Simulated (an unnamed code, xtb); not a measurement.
## A geometry optimisation of CH3BrClSi with r2SCAN-D4/def2-SVP

The starting geometry of this gas-phase doublet has its atoms placed at random.

```yaml
atoms:
  - { symbol: C, position_ang: [-1.3901, -1.3980, 1.1273] }
  - { symbol: Br, position_ang: [0.5259, 1.6686, 1.4381] }
  - { symbol: Cl, position_ang: [-1.2870, 0.0394, -1.2773] }
  - { symbol: Si, position_ang: [0.1400, -0.5267, 1.1569] }
  - { symbol: H, position_ang: [0.6036, -2.0911, 0.5606] }
  - { symbol: H, position_ang: [0.6054, -1.1988, -0.3148] }
  - { symbol: H, position_ang: [-0.6047, 0.3522, 0.2346] }
```

**Question.** One run relaxed it with r2SCAN-D4/def2-SVP. What is a likely outcome?

**Answer.** It loosens into CHBrClSi + H2, which stay close as a complex. Distances that change by over a tenth: Cl3–H7 (1.69 → 2.37 Å). Contacts that open: Si4–H5 (1.74 → 3.81 Å), Si4–H6 (1.68 → 3.53 Å), Si4–H7 (1.48 → 2.71 Å). Contacts that close: C1–Cl3 (2.80 → 1.72 Å), C1–H7 (2.12 → 1.10 Å), H5–H6 (1.25 → 0.76 Å).

The energy falls by 7.79 eV over 48 steps:

```json
{"step": "1", "E − E(last) (eV)": "7.791"}
{"step": "6", "E − E(last) (eV)": "4.423"}
{"step": "11", "E − E(last) (eV)": "4.033"}
{"step": "17", "E − E(last) (eV)": "3.812"}
{"step": "22", "E − E(last) (eV)": "2.847"}
{"step": "27", "E − E(last) (eV)": "0.186"}
{"step": "32", "E − E(last) (eV)": "0.008"}
{"step": "38", "E − E(last) (eV)": "0.001"}
{"step": "43", "E − E(last) (eV)": "0.000"}
{"step": "48", "E − E(last) (eV)": "0.000"}
```

Final geometry (Å):

| atom | x (Å) | y (Å) | z (Å) |
| --- | --- | --- | --- |
| C | -1.2507 | -0.2642 | 0.5332 |
| Br | -0.1769 | 0.5172 | 3.3053 |
| Cl | -1.5554 | -0.4522 | -1.1482 |
| Si | 0.0370 | 0.9868 | 1.0818 |
| H | 2.0536 | -1.6008 | -0.8619 |
| H | 1.3686 | -1.4200 | -1.1335 |
| H | -1.8831 | -0.9213 | 1.1486 |

From the same start GFN2-xTB ends elsewhere, at `ClC[SiH]Br`.

From so rough a start the end depends on the optimiser's path, so another program may land elsewhere. No frequencies were run, so the end isn't proven a minimum. Open shells are spin-unrestricted. Run with the unnamed code, 6.2 min on 2 threads of Arm Neoverse V2, with other jobs on the host.
